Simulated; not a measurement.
Reactions of C₂H₆OZn (`[CH3][Zn][CH2]O`).

Program: an electronic-structure code. Geometries: PBE0-D4/def2-TZVP. ΔE: electronic, gas phase. CCSD(T)/CBS is the MP2 limit (def2-TZVPP, def2-QZVPP) plus CCSD(T) − MP2 in def2-TZVPP, frozen cores. This one scheme is used for every species. Functionals use def2-TZVPP. Elements past krypton have def2 core potentials. For Sn, Ti outer-core shells are correlated without core-valence functions, which leaves a few kJ/mol of doubt a bond. Scalar relativity is left out up to krypton. One conformer a species, not always the lowest.

| reaction | r2SCAN-D4 (kJ/mol) | B2PLYP (kJ/mol) | CCSD(T)/CBS(def2) (kJ/mol) |
| --- | --- | --- | --- |
| `[CH3][Zn][CH2]O` + `[OH][SnH3]` → `OC[O][SnH3]` + `[CH3][ZnH]` | 5 | 8 | 11 |
| `[CH3][Zn][CH2]O` + `[OH][Ti]([SH])([Cl])[Cl]` → `C[S][Ti]([OH])([Cl])[Cl]` + `O[CH2][ZnH]` | 37 | 38 | 37 |
| `[CH3][Zn][CH2]O` + `C[O][SnH2][NH2]` → `C[NH][SnH2][O]C` + `O[CH2][ZnH]` | 74 | 74 | 75 |
| `[CH3][Zn][CH2]O` + `N[SiH2]N` → `N[SiH2]NCO` + `[CH3][ZnH]` | -2 | -1 | 1 |
| `[CH3][Zn][CH2]O` + NH₃ → `[CH3][Zn][NH2]` + CH₃OH | -58 | -62 | -62 |

Largest T1 diagnostic: 0.026, for `[OH][Ti]([SH])([Cl])[Cl]`, so its coupled-cluster energy is less sure.

Wall times of runs on species here: CCSD(T)/def2-QZVPP single point (4 runs), 10 s to 1.9 min each. They ran on 2 to 4 threads of AMD EPYC 7R13 or Arm Neoverse V1 (where recorded), plus one NVIDIA H100 GPU for one of the runs. Some shared hosts and GPUs; development build.
